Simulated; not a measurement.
Two isomers of CH5FOSSi: A = `OC(F)[SiH2]S`, B = `C[Si](O)(F)S`.

Gas-phase electronic energies from the program, PBE0-D4/def2-TZVP geometries. CCSD(T)/CBS adds triple-zeta CCSD(T) − MP2 to the extrapolated MP2 energy (def2 sets, frozen cores). DFT in def2-TZVPP. B3LYP here is the variant with VWN-RPA as its local correlation; programs differ in this. One conformer a species, not always the lowest.

A:

Z-matrix (Å, degrees):
```
C
F 1 1.403
Si 1 1.914 2 106.5
O 1 1.370 2 110.3 3 -122.4
H 1 1.094 2 106.2 3 121.9
S 3 2.141 1 105.4 2 -75.6
H 3 1.482 1 111.1 2 46.5
H 3 1.482 1 110.5 2 170.8
H 4 0.969 1 108.5 2 79.1
H 6 1.345 3 93.7 1 66.2
```

B:

```xyz
10

C    -1.262    0.567    0.492
Si    0.315   -0.264    0.018
O     1.543    0.757   -0.333
F     0.803   -1.142    1.266
S    -0.037   -1.478   -1.682
H    -2.053   -0.168    0.660
H    -1.587    1.252   -0.294
H    -1.128    1.137    1.415
H     2.134    0.994    0.385
H     1.273   -1.654   -1.926
```

Question: Which isomer does CCSD(T)/CBS put lower? Give the gap. (Estimate.)

Answer: The calculation gave: B, by 425.3 kJ/mol.

Question: Give E(B) − E(A) in kJ/mol with B2PLYP, PBE0-D4, CCSD/def2-TZVPP, PBE-D4, ωB97M-V, B3LYP-D4, r2SCAN-D4. (An estimate is asked.)

Answer: Computed: B2PLYP -419.1, PBE0-D4 -401.5, CCSD/def2-TZVPP -422.7, PBE-D4 -384.5, ωB97M-V -414.4, B3LYP-D4 -408.3, r2SCAN-D4 -414.1. None reverses the order clearly.

Largest T1 diagnostic: 0.012.

From PBE to PBE0 (25 % exact exchange), in def2-TZVPP and without D4, E(B) − E(A) moves by −17.1 kJ/mol.

Wall-clock times of runs on species here (10 atoms): PBE-D4/def2-TZVPP single point (2 runs), 2 to 2.4 s each; r2SCAN-D4/def2-TZVPP single point (2 runs), 4 to 4.8 s each; wB97M-V/def2-TZVPP single point (2 runs), 9.5 to 12 s each; CCSD(T)/def2-TZVPP single point (2 runs), 2.1 to 2.5 min each. They ran on 4 threads of Arm Neoverse V1 or Arm Neoverse V2. The hosts were shared with other jobs. The program was a development build.
